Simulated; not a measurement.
Problem. Excited configurations of No IV: one electron is placed in a higher orbital outside [Rn] 5f12. The ground configuration is [Rn] 5f13. Method: scalar-relativistic Kohn-Sham, r2SCAN, spin-unpolarised, spherical densities, finite nucleus; meta-GGA in the generalised Kohn-Sham scheme; Fermi nuclear charge, rms radius 5.9 fm (estimated from 0.836 A^(1/3) + 0.57 fm); computed with a radial shooting solver on a logarithmic mesh with Libxc functionals. Excitation = E - E(ground); binding = E(ion) - E, where the ion is the core of charge +4; n* = 4/sqrt(2 binding) in atomic units, and the quantum defect is n - n*.

outer orbital  excitation (eV)  binding (eV)     n*  quantum defect  eigenvalue (eV)  <r> (bohr)
6d                      15.501        29.936  2.697           3.303          -24.986       2.170
7s                      15.086        30.352  2.678           4.322          -26.902       2.797
7p                      23.162        22.275  3.126           3.874          -19.682       3.560
7d                      30.560        14.877  3.825           3.175          -12.977       4.890

Estimate the row for 7f.

Solution. excitation (eV) 36.713; binding (eV) 8.725; n* 4.995; quantum defect 2.005; eigenvalue (eV) -7.575; <r> (bohr) 7.862. The Delta-SCF ionisation energy is 45.437 eV (NIST Atomic Spectra Database: 41.5 eV, semi-empirical). Self-interaction in the functional shifts the binding energies and quantum defects, so they are the method's values and not measured ones. Spin polarisation and multiplet splitting are left out, so open shells lie too high by an amount that depends on their filling. Spin-orbit splitting is averaged out at the scalar-relativistic level.

Beside tabulated values, note that spin-unpolarised runs miss the spin-polarisation part of the exchange energy of open shells, and scalar-relativistic runs lack spin-orbit coupling.

Run times: 7 timed runs behind this took 0.16 to 0.17 s of wall time each (median 0.16 s), on one thread (processor not recorded).
